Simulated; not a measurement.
Computed with an electronic-structure code on PBE0-D4/def2-TZVP structures; ΔE is electronic, products minus reactants. CCSD(T)/CBS is the MP2 limit (def2-TZVPP, def2-QZVPP) plus CCSD(T) − MP2 in def2-TZVPP, frozen cores. Functionals use def2-TZVPP. One conformer a species, not always the lowest.

`CN([SiH3])B[SiH3]` + `F[SiH2]C(F)[SiH3]` → `FC([SiH3])B[SiH3]` + `CN([SiH3])[SiH2]F`  (redistribution)

| level | ΔE (kJ/mol) |
| --- | --- |
| PBE | 29.1 |
| CCSD(T)/def2-TZVPP | 33.3 |

Task: What does CCSD(T)/CBS give? (Estimate.)

Result: the program gave: +32.0 kJ/mol. The listed levels differ from it by -2.9, 1.3 kJ/mol.

Largest T1 diagnostic among the species: 0.014.

In def2-TZVPP, CCSD(T) changes the Hartree–Fock value by −5.3 kJ/mol (the triples alone add −0.8 kJ/mol) and MP2 changes it by −8.4 kJ/mol.

CCSD(T)/CBS has its own doubt, a few kJ/mol and more with outer-core shells, so smaller differences from it don't rank the levels.

Wall times of runs on species here: CCSD(T)/def2-TZVPP single point (4 runs), 2.1 to 3.8 min each. They ran on 4 threads of various AMD EPYC, Arm Neoverse and Intel Xeon processors. Shared hosts; development build.
